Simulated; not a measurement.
Reactions of ClGeH3O3, SMILES `[OH][Ge]([OH])([OH])[Cl]`.

Calculated with an electronic-structure code (gas phase, PBE0-D4/def2-TZVP geometries, no zero-point term in ΔE). CBS: MP2 limit from def2 TZ/QZ plus the TZ coupled-cluster correction, frozen cores. This one scheme is used for every species. Double bonds are as drawn, so ΔE can hold a change between cis and trans. DFT in def2-TZVPP. For Ga, Ge outer-core shells are correlated without core-valence functions, which leaves a few kJ/mol of doubt a bond. Scalar relativity is left out up to krypton. One conformer a species, not always the lowest.

```tsv
reaction	r2SCAN-D4 (kcal/mol)	B2PLYP (kcal/mol)	HF/CBS(def2) (kcal/mol)
`[OH][Ge]([OH])([OH])[Cl]` + `[F][GaH][SH]` → `[OH][Ge]([OH])([F])[Cl]` + `[OH][GaH][SH]`	1.8	1.7	2.5
`[OH][Ge]([OH])([OH])[Cl]` + `CC(F)(F)CF` → `[OH][Ge]([OH])([F])[Cl]` + `CC(O)(F)CF`	-6.7	-6.8	-6.2
`[OH][Ge]([OH])([OH])[Cl]` + `ClC1C[SiH2][SiH2]1` → `[OH][Ge]([OH])([Cl])[Cl]` + `OC1C[SiH2][SiH2]1`	-0.1	1.1	0.5
`[OH][Ge]([OH])([OH])[Cl]` + H₂S → `[OH][Ge]([OH])([SH])[Cl]` + H₂O	-1.7	-0.3	3.3
`[OH][Ge]([OH])([OH])[Cl]` + `C[SiH](O)S` → `[OH][GeH]([OH])[OH]` + `C[Si](O)(S)Cl`	-8.0	-7.6	-5.9
`[OH][Ge]([OH])([OH])[Cl]` + `C[Si](C)(C)O` → `[CH3][Ge]([OH])([OH])[Cl]` + `C[Si](C)(O)O`	-17.9	-18.4	-18.4
`[OH][Ge]([OH])([OH])[Cl]` + `CB(C)[SiH3]` → `[OH][Ge]([OH])([OH])[SiH3]` + `CB(C)Cl`	-15.0	-15.7	-12.3
`[OH][Ge]([OH])([OH])[Cl]` + `F[SiH]([SiH3])S` → `[OH][Ge]([OH])([SH])[Cl]` + `O[SiH](F)[SiH3]`	-10.4	-11.0	-11.0
`[OH][Ge]([OH])([OH])[Cl]` + `[AlH2]/[CH]=C/Cl` → `[OH][Ge]([OH])([Cl])[Cl]` + `O/C=[CH]\[AlH2]`	-9.6	-7.6	-8.0
`[OH][Ge]([OH])([OH])[Cl]` + `OC1C=C1` → `[OH][Ge]([OH])([OH])[OH]` + `ClC1C=C1`	2.0	1.3	2.5
```

Give the CCSD(T)/CBS values in the same order. (An estimate is asked.)

The calculation gave: 1.4, -6.9, 2.3, -1.9, -8.7, -18.9, -15.8, -10.7, -6.6, 0.6 kcal/mol.

Largest T1 diagnostic: 0.014, for `[OH][GaH][SH]`.

Wall-clock times of runs on species here (3 to 15 atoms): PBE0-D4/def2-TZVPP single point (28 runs), 0.2 to 9 s each on 2 to 4 threads; PBE0-D4/def2-TZVP vibrational analysis (24 runs), 0.8 s to 5.2 min each on 2 to 4 threads, plus one NVIDIA H100 GPU for one of the runs. They ran on various AMD EPYC, Arm Neoverse and Intel Xeon processors (where recorded). Some hosts and some GPUs were shared, so the times are rough. The program was a development build.
